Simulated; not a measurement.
Values are calculated unless marked as measured or tabulated.
Species: Cm10+. Configuration: [Hg] 5f4 6p2. Level of theory: Dirac Kohn-Sham, LDA (Slater exchange, Perdew-Wang correlation), spin-unpolarised, spherical densities, finite nucleus; open shells are shared between the two j in proportion to 2j + 1; Fermi nuclear charge, rms radius 5.8153 fm (a radial shooting solver on a logarithmic mesh with Libxc functionals).

X-ray form factor f0, the Fourier transform of the density (f0(0) = 86):

sin(theta)/lambda (1/angstrom)  f0 (electrons)
0.05                                    85.490
0.1                                     84.008
0.15                                    81.689
0.2                                     78.728
0.25                                    75.345
0.3                                     71.752
0.4                                     64.594
0.5                                     58.115
0.6                                     52.561
0.8                                     43.859
1                                       37.391
1.25                                    31.162
1.5                                     26.164
2                                       18.988

The calculation behind this took 0.12 s of wall time on one thread (processor not recorded).
